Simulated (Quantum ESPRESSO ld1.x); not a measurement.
The polonium ion Po16+, 68 electrons, occupied as [Xe] 4f14. Calculated with ld1.x of Quantum ESPRESSO 7.5: Dirac Kohn-Sham, BLYP, spin-unpolarised, spherical densities, point nucleus.

Radial electron density D(r) = 4 pi r^2 rho(r):

```
   r/bohr * D(r) (the largest magnitude, 158, reaches the edge; | marks zero)
  0.00133 |      *
 0.001523 |        *
 0.001731 |          *
 0.001984 |            *
 0.002273 |              *
 0.002604 |                *
 0.002959 |                   *
  0.00339 |                      *
 0.003884 |                         *
 0.004415 |                            *
 0.005058 |                                *
 0.005795 |                                   *
 0.006586 |                                      *
 0.007545 |                                        *
 0.008645 |                                          *
 0.009825 |                                          *
  0.01126 |                                          *
   0.0129 |                                         *
  0.01466 |                                        *
  0.01679 |                                      *
  0.01924 |                                     *
  0.02187 |                                     *
  0.02505 |                                       *
   0.0287 |                                          *
  0.03262 |                                              *
  0.03737 |                                                  *
  0.04282 |                                                     *
  0.04905 |                                                      *
  0.05575 |                                                    *
  0.06388 |                                                *
  0.07318 |                                            *
  0.08317 |                                          *
  0.09529 |                                            *
   0.1092 |                                               *
   0.1241 |                                                   *
   0.1422 |                                                   *
   0.1629 |                                              *
   0.1851 |                                      *
   0.2121 |                                *
    0.243 |                             *
   0.2761 |                               *
   0.3164 |                                  *
   0.3625 |                                  *
    0.412 |                              *
    0.472 |                       *
   0.5407 |                *
   0.6146 |           *
   0.7041 |        *
   0.8067 |      *
   0.9242 |    *
     1.05 |  *
    1.203 |*
    1.379 |*
    1.567 *
    1.795 *
    2.057 *
    2.338 *
```

D(r) has 4 maxima, at r = 0.0103, 0.0479, 0.133, 0.340 bohr, and minima at 0.0205, 0.0852, 0.243 bohr, inside which lie 2.04, 11.01, 30.24 electrons.

Timing: the run behind this took 1.4 s of wall time on one thread (processor not recorded).
